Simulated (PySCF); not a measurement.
**Astatine: a sound run and one with changed settings**

Sound run: At [Xe] 4f14 5d10 6s2 6p5, At⁺ [Xe] 4f14 5d10 6s2 6p4. Calculation: PySCF 2.14, in cc-pVTZ-PP with ECP60MDF (5s4p3d1f, 39 functions); a scalar-relativistic core potential. In the sound run the correlated levels freeze 5s2 5p6 5d10 outside the core potential. The sound run starts from symmetry-adapted Hartree-Fock orbitals and uses a fine grid where one is needed.

Changed run: all electrons correlated in a basis built for the valence shell.

```json
{"species": "At", "method": "MP2", "sound run (hartree)": "-261.45870", "changed run (hartree)": "-261.56903", "converged": "yes"}
{"species": "At⁺", "method": "MP2", "sound run (hartree)": "-261.10179", "changed run (hartree)": "-261.20725", "converged": "yes"}
```

Ionisation energy of At:

```
 method  sound run (eV)  changed run (eV)
    UHF           9.036             9.036
    MP2           9.712             9.844
SCS-MP2           9.714             9.798
```

A valence basis has no tight correlating functions, so it recovers only part of the core correlation, and not evenly between atom and ion.

For comparison, NIST gives 9.318 eV between the lowest levels.

Time and hardware: 12 of the runs behind this (PySCF) took 0.03 to 2.2 s of wall time each (median 0.44 s), on one thread of Arm Neoverse N1. The hosts were shared with other jobs. Work shared with other runs, such as the integrals, isn't counted.
